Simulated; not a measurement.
`[NH2][Al]([OH])[SiH3]` + `F[CH2][Zn][F]` → `[NH2][Al]([OH])[F]` + `[F][Zn][CH2][SiH3]`  (redistribution)

Isolated molecules relaxed with PBE0-D4/def2-TZVP; ΔE leaves out vibrations. CBS: MP2 limit from def2 TZ/QZ plus the TZ coupled-cluster correction, frozen cores. DFT in def2-TZVPP. Scalar relativity is left out up to krypton. Each species was taken in one conformer, which may not be the lowest.

`[NH2][Al]([OH])[SiH3]`:

Z-matrix (Å, degrees):
```
Si
Al 1 2.446
H 1 1.492 2 111.6
H 1 1.492 2 111.6 3 -119.3
H 1 1.491 2 112.0 3 120.3
O 2 1.699 1 123.0 3 60.0
N 2 1.762 1 120.8 3 -120.0
H 6 0.955 2 123.9 1 0.0
H 7 1.007 2 125.0 1 180.0
H 7 1.006 2 124.4 1 -0.0
```

`F[CH2][Zn][F]`:

```xyz
6

F     1.315   -1.136   -0.110
C    -0.006   -0.728    0.044
Zn   -0.121    1.210   -0.055
F    -0.223    2.955   -0.144
H    -0.601   -1.202   -0.742
H    -0.364   -1.098    1.008
```

`[NH2][Al]([OH])[F]`:

Z-matrix (Å, degrees):
```
N
Al 1 1.755
H 1 1.006 2 123.7
H 1 1.006 2 125.7 3 -180.0
O 2 1.685 1 124.9 3 180.0
F 2 1.644 1 118.1 3 -0.0
H 5 0.954 2 124.9 1 -0.1
```

`[F][Zn][CH2][SiH3]`:

Cartesian coordinates in Å:
```
F -2.728 2.337 -0.368
Zn -1.682 0.964 -0.066
C -0.546 -0.540 0.266
Si 1.251 -0.218 -0.119
H -0.658 -0.820 1.319
H -0.913 -1.377 -0.336
H 1.413 0.156 -1.551
H 2.101 -1.411 0.146
H 1.763 0.908 0.709
```

| species | PBE-D4 energy (Eh) |
| --- | --- |
| `[NH2][Al]([OH])[SiH3]` | -665.24292 |
| `F[CH2][Zn][F]` | -2018.00756 |
| `[NH2][Al]([OH])[F]` | -473.97042 |
| `[F][Zn][CH2][SiH3]` | -2209.38093 |

Question: Work out ΔE.

Answer: ΔE = (-473.97042) + (-2209.38093) − (-665.24292) − (-2018.00756) = -0.10087 Eh = -63.3 kcal/mol. CCSD(T)/CBS gives -73.2 kcal/mol.

Largest T1 diagnostic among the species: 0.016.

From PBE to PBE0 (25 % exact exchange), in def2-TZVPP and without D4, ΔE moves by −3.6 kcal/mol.

Wall-clock times of runs on species here (6 to 10 atoms): PBE-D4/def2-TZVPP single point (4 runs), 1.4 to 3.8 s each on 2 to 4 threads; PBE0-D4/def2-TZVPP single point (4 runs), 1.6 to 4.1 s each on 2 to 4 threads; PBE0-D4/def2-TZVP relaxation (4 runs), 15 to 90 s each on 2 to 4 threads; CCSD(T)/def2-TZVPP single point (2 runs), 25 s to 2 min each on 2 threads; PBE0-D4/def2-TZVP vibrational analysis (3 runs), 56 s to 2.8 min each on 2 threads. They ran on Arm Neoverse V1 or Arm Neoverse V2 (where recorded). Some hosts were shared with other jobs. The program was a development build.
